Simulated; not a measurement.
`CC1(F)C=C1[SiH3]` + `[OH][AlH2]` → `[AlH2][O][SiH3]` + `CC1(F)C=C1`  (ligand exchange at the Si–C bond)

Isolated molecules relaxed with PBE0-D4/def2-TZVP; ΔE leaves out vibrations. CBS: MP2 limit from def2 TZ/QZ plus the TZ coupled-cluster correction, frozen cores. This one scheme is used for every species. DFT in def2-TZVPP.

CCSD(T)/CBS gives -20.1 kcal/mol.

Task: Another level gave -19.8 kcal/mol. Which?
A. HF/def2-TZVPP
B. PBE0/def2-TZVPP
C. B2PLYP/def2-TZVPP
D. MP2/def2-TZVPP

Result: D. MP2/def2-TZVPP -19.8, B2PLYP -20.8, PBE0 -18.6, HF/def2-TZVPP -25.9 kcal/mol.

Largest T1 diagnostic among the species: 0.012.

From PBE to PBE0 (25 % exact exchange), in def2-TZVPP and without D4, ΔE moves by −1.9 kcal/mol. In def2-TZVPP, CCSD(T) changes the Hartree–Fock value by +5.8 kcal/mol (the triples alone add +1.0 kcal/mol) and MP2 changes it by +6.0 kcal/mol. The D4 term adds +0.8 kcal/mol with B3LYP and +0.5 kcal/mol with PBE0; it sums over pairs of atoms, weighted by their polarisabilities, and B3LYP, whose exchange is more repulsive, gets the larger term.

B3LYP here is the variant with VWN-RPA as its local correlation; programs differ in this.

CCSD(T)/CBS has its own doubt, a few kJ/mol and more with outer-core shells, so smaller differences from it don't rank the levels.

Wall times of runs on species here (5 to 13 atoms): PBE0-D4/def2-TZVPP single point (4 runs), 0.7 to 4.8 s each; CCSD(T)/def2-TZVPP single point (4 runs), 2.9 s to 7.9 min each. They ran on 2 to 4 threads of various Arm Neoverse and Intel Xeon processors (where recorded). Some hosts were shared, and the program was a development build.
